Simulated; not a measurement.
Basis-set series for C5H6N2, SMILES `Nc1cccnc1`. The species carries charge 0 and has multiplicity 1. The geometry is a stationary point of PBE0-D4/def2-TZVP. It is one conformer, not always the lowest.

```json
{"functional": "PBE0-D4", "basis": "def2-SVP", "functions": "128", "energy (Eh)": "-303.08019", "HOMO (eV)": "-6.17", "LUMO (eV)": "-0.40"}
{"functional": "PBE0-D4", "basis": "def2-QZVPP", "functions": "579", "energy (Eh)": "-303.42730", "HOMO (eV)": "-6.31", "LUMO (eV)": "-0.66"}
{"functional": "ωB97M-V", "basis": "def2-SVP", "functions": "128", "energy (Eh)": "-303.29820", "HOMO (eV)": "-8.21", "LUMO (eV)": "1.74"}
{"functional": "ωB97M-V", "basis": "def2-QZVPP", "functions": "579", "energy (Eh)": "-303.65736", "HOMO (eV)": "-8.36", "LUMO (eV)": "1.35"}
```

Problem. Give the rows for def2-TZVPP. (Best estimate.)

Solution. The calculation gave: 
```csv
functional,basis,functions,energy (Eh),HOMO (eV),LUMO (eV)
PBE0-D4,def2-TZVPP,301,-303.41104,-6.27,-0.59
ωB97M-V,def2-TZVPP,301,-303.64219,-8.33,1.45
```

Positive LUMOs are unbound and depend on the basis.

Program: an electronic-structure code.

Wall-clock times of runs on this molecule (13 atoms): PBE0-D4/def2-SVP single point, 2.5 s on 2 threads; PBE0-D4/def2-TZVP vibrational analysis, 1.8 min on one NVIDIA H100 GPU, with 2 threads. The processor was AMD EPYC 7R13. The hosts and some GPUs were shared, so the times are rough. The program was a development build.
